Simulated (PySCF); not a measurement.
C₃H₈AsBO.
SMILES with atom numbers: `[AsH2:1][BH:2][O:3][CH:4]1[CH2:5][CH2:6]1` (hydrogens: H7, H8 on As1; H9 on B2; H10 on C4; H11, H12 on C5; H13, H14 on C6)

Torsions of this conformer, `[AsH2:1][BH:2][O:3][CH:4]1[CH2:5][CH2:6]1`: As1–B2–O3–C4 -177°, B2–O3–C4–C5 -146°, H–As1–B2–O3 -128°, H–As1–B2–O3 -37°.

The closed-shell ground state was solved at several levels (PySCF, density fitting, gas phase). The structure is a single GFN2-xTB conformer in the gas phase; no vibrational or solvent corrections. The calculation is non-relativistic and has no spin–orbit coupling, an omission that weighs most on arsenic.

```tsv
level	basis functions	total energy (Eh)	HOMO (eV)	LUMO (eV)	gap (eV)	dipole (D)
B3LYP/pcJ-1 (pcSseg-1 on As)	256	-2454.9065	-6.79	-0.61	6.18	2.58
PBE0/pcSseg-1	166	-2454.2821	-7.03	-0.42	6.61	2.63
```

**Question.** What might CAM-B3LYP/def2-SVPD (205 basis functions) give for the same quantities?

**Answer.** Total energy -2454.6598 Eh, HOMO -8.26 eV, LUMO 0.57 eV, gap 8.83 eV, dipole 2.54 D.

**Question.** Over all these levels, which gives the widest orbital gap and which the narrowest?

**Answer.** CAM-B3LYP/def2-SVPD (range-separated hybrid) has the widest, 8.83 eV, and B3LYP/pcJ-1 (pcSseg-1 on As) (global hybrid, 20 % exact exchange) the narrowest, 6.18 eV. Functional and basis both differ between the two, so the spread mixes both effects.

**Question.** How far do the dipole and the HOMO energy spread over the levels?

**Answer.** The dipole runs from 2.54 to 2.63 D (mean 2.58 D) and the HOMO from -8.26 to -6.79 eV.

Cost: 3 timed runs behind this (inputs of 14 atoms) took 39 s to 1.8 min of wall time each, on one thread of Arm Neoverse N1. For example: PBE0/pcSseg-1 NMR shielding, 39 s; TDDFT CAM-B3LYP/def2-SVPD, 87 s. The times give a sense of scale, and aren't a controlled comparison. The hosts were shared with other jobs.
